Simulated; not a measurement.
Someone proposes this structure and relaxes it. AlH2(CH3), start shape: T-shaped, trans C/H.

```xyz
7

Al    -0.2154     0.0000    -1.0571
C     -0.2154     0.0000     0.8968
H     -1.2429     0.0000     1.2607
H      0.2984    -0.8898     1.2607
H      0.2984     0.8898     1.2607
H     -0.2154     0.0000    -2.5647
H      1.2922     0.0000    -1.0571
```
Charge 0, spin multiplicity 1.

Method: PBE/def2-TZVP, restricted.

After 9 energy evaluations the energy has fallen by 34.4 kcal/mol and the intended bonds are there, in a shape that is trigonal planar. The end point (Cs): very flat minimum (lowest mode 5i cm⁻¹; its symmetry is not resolved).

Final geometry:
```xyz
7

Al     0.2906     0.0000    -1.0210
C     -0.2708     0.0000     0.8587
H     -1.3619     0.0000     0.9893
H      0.1348    -0.8801     1.3849
H      0.1348     0.8801     1.3849
H     -0.7773     0.0000    -2.2130
H      1.8496     0.0000    -1.3838
```

Bonds are judged by distance (1.2 times the sum of covalent radii, 1.32 for bridging hydrogen, 1.5 where pieces are held stiffly; atoms across a flat four-ring of two O, N, S or halogen bridges, and doubly bridged s-block atoms, are not joined).

The first relaxation and Hessian took very roughly 40 core-seconds.
